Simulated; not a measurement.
Reactions of BH9Si3, SMILES `B[SiH2][SiH2][SiH3]`.

Computed with an electronic-structure code on PBE0-D4/def2-TZVP structures; ΔE is electronic, products minus reactants. CCSD(T)/CBS adds triple-zeta CCSD(T) − MP2 to the extrapolated MP2 energy (def2 sets, frozen cores). This one scheme is used for every species. Elements past krypton have def2 core potentials. For Ge, In, Sn outer-core shells are correlated without core-valence functions, which leaves a few kJ/mol of doubt a bond. Scalar relativity is left out up to krypton. Each species was taken in one conformer, which may not be the lowest. Close contacts that the SMILES don't draw, and that count in the energies: S···B 2.18 Å in `[SiH3][SiH2]BC=S`; Cl···B 2.28 Å in `B[SiH2][SiH2]Cl`.

Problem. Order these by ΔE at CCSD(T)/CBS, lowest first. (An estimate is asked.)
A. `B[SiH2][SiH2][SiH3]` + `C[SiH2]BCl` → `B[SiH2][SiH2]Cl` + `C[SiH2]B[SiH3]`
B. `B[SiH2][SiH2][SiH3]` + `SCOBCl` → `[SiH3][SiH2]OBCl` + `B[SiH2]CS`
C. `B[SiH2][SiH2][SiH3]` + `[OH][Sn][O][SiH3]` → `[SiH3][O][Sn][O][SiH3]` + `B[SiH2][SiH3]`
D. `B[SiH2][SiH2][SiH3]` + `CBC=S` → `[SiH3][SiH2]BC=S` + `B[SiH2]C`
E. `B[SiH2][SiH2][SiH3]` + `N#[C][GeH3]` → `[SiH3][SiH2][SiH2][GeH3]` + `BC#N`
F. `B[SiH2][SiH2][SiH3]` + `[CH]1=[CH][GeH2]1` → `[SiH3][C]1=[CH][GeH2]1` + `B[SiH2][SiH3]`
G. `B[SiH2][SiH2][SiH3]` + `[SiH3][SiH2][GeH2][SiH2][SiH3]` → `[SiH3][SiH2][SiH2][GeH2][SiH2][SiH3]` + `B[SiH2][SiH3]`
H. `B[SiH2][SiH2][SiH3]` + `[OH][InH2]` → `B[SiH2][InH2]` + `O[SiH2][SiH3]`

Solution. B (-1.42 eV), C (-0.99 eV), H (-0.76 eV), E (-0.65 eV), F (-0.17 eV), G (-0.02 eV), D (+0.22 eV), A (+0.39 eV).

Largest T1 diagnostic: 0.020, for `[SiH3][SiH2]BC=S`.

Wall-clock times of runs on species here (5 to 20 atoms): PBE0-D4/def2-TZVP relaxation (23 runs), 5.5 s to 2.1 min each on 2 to 8 threads, plus one NVIDIA H100 GPU for 3 of the runs; PBE0-D4/def2-TZVP vibrational analysis (16 runs), 11 s to 3.8 min each on 2 to 8 threads, plus one NVIDIA H100 GPU for one of the runs. They ran on various AMD EPYC, Arm Neoverse and Intel Xeon processors (where recorded). Some hosts and some GPUs were shared, and the program was a development build.
